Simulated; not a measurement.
Species: Sm2+. Configuration: [Kr] 4d10 4f6 5s2 5p4 6p2 (not the ground configuration). All-electron calculation, Dirac Kohn-Sham, XLYP, spin-unpolarised, spherical densities, point nucleus; open shells fill j = l - 1/2 first. Program: a radial shooting solver on a logarithmic mesh with Libxc functionals.

X-ray form factor f0, the Fourier transform of the density (f0(0) = 60):

sin(theta)/lambda (1/angstrom),f0 (electrons)
0.05,58.904
0.1,56.311
0.15,53.306
0.2,50.298
0.25,47.283
0.3,44.285
0.4,38.727
0.5,34.070
0.6,30.218
0.8,24.278
1,20.221
1.25,17.006
1.5,14.782
2,11.055

Time and hardware: the calculation behind this took 0.14 s (wall time) on one thread (processor not recorded).
